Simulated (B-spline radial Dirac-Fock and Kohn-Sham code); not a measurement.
Og 5f7/2: cross section and angular parameters

System: the Og atom, [Rn] 5f14 6d10 7s2 7p6 (predicted ground configuration); threshold 161.8 eV (orbital energy of the model). Method: Dirac-Hartree-Slater photoionisation with a Latter tail; cross sections with all multipoles, angular parameters from the dipole term and its interference with E2. Computed with a B-spline atomic structure program.

Input of the calculation (task.json; shells as n, l, electrons):

```json
{"items": [{
  "Z": 118,
  "q": 0,
  "cfg": [[1, 0, 2], [2, 0, 2], [2, 1, 6], [3, 0, 2], [3, 1, 6], [3, 2, 10], [4, 0, 2], [4, 1, 6], [4, 2, 10], [4, 3, 14], [5, 0, 2], [5, 1, 6], [5, 2, 10], [5, 3, 14], [6, 0, 2], [6, 1, 6], [6, 2, 10], [7, 0, 2], [7, 1, 6]],
  "A": 295,
  "rrms": 6.1352,
  "do": "xps",
  "hv": [86.2, 101.0, 102.0, 103.0, 107.0, 150, 190.0, 200, 274.0, 329.0, 374.0, 593.0, 621.0, 1010.0, 1160.0, 1486.9, 1620.0, 2000, 2460.0, 2640.0, 2860.0, 2984.4, 4360.0, 4920.0, 5414.7, 6000, 6470.0, 12000, 12300.0]
}]}
```

Command: `python xray2_run.py task.json out`

For linearly polarised light dσ/dΩ = σ/(4π) [1 + β P₂(cos θ) + (δ + γ cos²θ) sin θ cos φ], with θ from the polarisation vector and φ the angle between the beam and the projection of the electron momentum on the plane normal to the polarisation.

```tsv
hν (eV)	σ (kb)	β	γ	δ
190	5240	1.403	0.008	0.000
200	42100	0.725	-0.008	0.001
274	1180	0.775	-0.038	-0.030
329	186	1.370	-0.597	0.035
374	114	-0.462	-1.083	0.339
593	400	-0.068	0.080	0.102
621	410	0.021	0.098	0.086
1010	321	0.656	0.038	0.007
1160	267	0.773	-0.003	0.003
1486.9	177	0.936	-0.051	0.009
1620	150	0.980	-0.056	0.013
2000	96.5	1.064	-0.036	0.027
2460	?	?	?	?
2640	49.9	1.130	0.064	0.050
2860	40.7	1.140	0.108	0.057
2984.4	36.4	1.144	0.134	0.061
4360	12.6	1.143	0.440	0.105
4920	8.79	1.130	0.562	0.122
5414.7	6.54	1.116	0.666	0.137
6000	4.73	1.098	0.781	0.155
6470	3.71	1.083	0.869	0.168
12000	0.437	0.922	1.660	0.326
12300	0.399	0.915	1.692	0.334
```

Question: Give the values at 2460 eV.

Answer: σ = 59.5 kb, β = 1.117, γ = 0.031, δ = 0.043.
